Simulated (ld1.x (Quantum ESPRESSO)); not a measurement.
## Cu PAW: all-electron and pseudo phase curves

ld1.x (Quantum ESPRESSO) 7.5 input, shortened:

```
&input
   title='Cu', zed=29., rel=1, dft='PBESOL', iswitch=3,
   config='[Ar] 3d10 4s1 4p0'
 /
 &inputp
   pseudotype=3, lpaw=.true., tm=.true., lloc=-2, rcloc=1.10,
   nlcc=.true., new_core_ps=.true., rcore=0.80,
   which_augfun='GAUSS', rmatch_augfun=0.65
 /
6
3S  1  0   2.00   0.00  1.05  1.20  0.0
4S  2  0   1.00   0.00  1.05  1.20  0.0
3P  2  1   6.00   0.00  1.05  1.10  0.0
4P  3  1   0.00   0.00  1.05  1.10  0.0
3D  3  2  10.00   0.00  0.80  0.90  0.0
3D  3  2   0.00   0.10  0.80  0.90  0.0
 &test
   configts(1)='3s2 3p6 3d10 4s1 4p0'
 /
```

The phase is arctan(r·u′/u) with u = r·R(r), unwrapped; energies in Ry, scanned from -10 to 5 Ry. A pole is an energy at which the radial function vanishes at the test radius. The pseudo phase is shifted by a multiple of π to meet the all-electron one at the reference energy, and phase errors are pseudo minus all-electron; the curves can meet again beyond the range given. Levels narrower than the energy grid can be missing from the lists of poles.

For each channel, where are the poles, and over which energies does the pseudopotential scatter like the atom?

| channel | radius (bohr) | reference energy (Ry) | poles, all-electron | poles, pseudo | unbroken range about the reference energy with phases within 0.05 rad | phase error 1 Ry above the reference energy (rad) |
| --- | --- | --- | --- | --- | --- | --- |
| s | 1.30 | -0.34 | -7.48 | -7.48 | the whole range | -0.000 |
| p | 1.30 | -0.05 | -4.10 | -4.10 | the whole range | -0.000 |
| d | 1.30 | -0.37 | 1.36 | 1.36 | the whole range | -0.000 |

Phases in the p channel:

```tsv
E (Ry)	all-electron	pseudo
-10.00	1.252	1.252
-9.76	1.242	1.242
-9.52	1.232	1.232
-9.28	1.220	1.220
-9.04	1.207	1.206
-8.80	1.191	1.191
-8.56	1.173	1.173
-8.32	1.152	1.152
-8.08	1.127	1.127
-7.84	1.096	1.095
-7.60	1.056	1.056
-7.36	1.005	1.005
-7.12	0.936	0.936
-6.88	0.838	0.838
-6.64	0.691	0.691
-6.40	0.458	0.457
-6.16	0.091	0.091
-5.92	-0.383	-0.384
-5.68	-0.801	-0.802
-5.44	-1.080	-1.080
-5.20	-1.254	-1.254
-4.96	-1.368	-1.368
-4.72	-1.447	-1.447
-4.48	-1.505	-1.505
-4.24	-1.549	-1.549
-4.00	-1.585	-1.585
-3.76	-1.613	-1.613
-3.52	-1.638	-1.638
-3.28	-1.659	-1.659
-3.04	-1.677	-1.677
-2.80	-1.694	-1.694
-2.56	-1.709	-1.709
-2.32	-1.723	-1.723
-2.08	-1.736	-1.736
-1.84	-1.749	-1.749
-1.60	-1.761	-1.761
-1.36	-1.772	-1.772
-1.12	-1.784	-1.784
-0.88	-1.795	-1.795
-0.64	-1.806	-1.806
-0.40	-1.817	-1.817
-0.16	-1.828	-1.828
0.08	-1.839	-1.839
0.32	-1.851	-1.851
0.56	-1.863	-1.863
0.80	-1.875	-1.875
1.04	-1.888	-1.888
1.28	-1.901	-1.901
1.52	-1.915	-1.915
1.76	-1.930	-1.930
2.00	-1.945	-1.946
2.24	-1.962	-1.962
2.48	-1.980	-1.980
2.72	-1.999	-1.999
2.96	-2.020	-2.020
3.20	-2.042	-2.043
3.44	-2.067	-2.068
3.68	-2.094	-2.095
3.92	-2.124	-2.124
4.16	-2.156	-2.158
4.40	-2.193	-2.195
4.64	-2.234	-2.236
4.88	-2.280	-2.283
```

Time and hardware: the run behind this took 2 s of wall time on one thread (processor not recorded).
